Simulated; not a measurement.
All-electron atom: U0.25+ in [Rn] 5f3 6d0.75 7s2 (fractional occupations, a model configuration).

Method: Dirac Kohn-Sham, PBE, spin-unpolarised, spherical densities, finite nucleus; open shells are shared between the two j in proportion to 2j + 1; Fermi nuclear charge, rms radius 5.8571 fm; computed with a radial shooting solver on a logarithmic mesh with Libxc functionals.

Energy parts (eV):
| part | energy |
|---|---|
| total | -763682.89 |
| kinetic | 933784.37 |
| electron-nucleus | -1969255.17 |
| Hartree | 284803.85 |
| exchange-correlation | -13015.93 |

Orbitals (lengths in bohr, moments of r in powers of bohr):
| orbital | occ. | eigenvalue (eV) | <r^2> |
|---|---|---|---|
| 1s1/2 | 2 | -115647.2 | 0.0002621 |
| 2s1/2 | 2 | -21601.70 | 0.003861 |
| 2p1/2 | 2 | -20852.54 | 0.002657 |
| 2p3/2 | 4 | -17025.87 | 0.003822 |
| 3s1/2 | 2 | -5454.215 | 0.02497 |
| 3p1/2 | 2 | -5108.462 | 0.02241 |
| 3p3/2 | 4 | -4226.842 | 0.02853 |
| 3d3/2 | 4 | -3670.806 | 0.02141 |
| 3d5/2 | 6 | -3491.865 | 0.02304 |
| 4s1/2 | 2 | -1390.741 | 0.1158 |
| 4p1/2 | 2 | -1233.960 | 0.1155 |
| 4p3/2 | 4 | -1004.144 | 0.1430 |
| 4d3/2 | 4 | -752.1762 | 0.1425 |
| 4d5/2 | 6 | -709.8907 | 0.1513 |
| 4f5/2 | 6 | -378.8492 | 0.1453 |
| 4f7/2 | 8 | -367.8348 | 0.1496 |
| 5s1/2 | 2 | -309.9609 | 0.4992 |
| 5p1/2 | 2 | -248.9866 | 0.5425 |
| 5p3/2 | 4 | -194.6872 | 0.6724 |
| 5d3/2 | 4 | -104.9777 | 0.8561 |
| 5d5/2 | 6 | -96.9216 | 0.9125 |
| 5f5/2 | 1.28571 | -5.3685 | 2.716 |
| 5f7/2 | 1.71429 | -4.5349 | 2.942 |
| 6s1/2 | 2 | -49.1869 | 2.431 |
| 6p1/2 | 2 | -31.5731 | 3.061 |
| 6p3/2 | 4 | -22.6993 | 4.023 |
| 6d3/2 | 0.3 | -4.1131 | 11.02 |
| 6d5/2 | 0.45 | -3.5875 | 12.48 |
| 7s1/2 | 2 | -5.5455 | 17.70 |

The highest occupied level is 6d5/2 at -3.587 eV. The electron density at the nucleus is 6.135e+06 e/bohr^3.

Cost: the run behind this needed 0.2 s of wall time on one thread (processor not recorded).
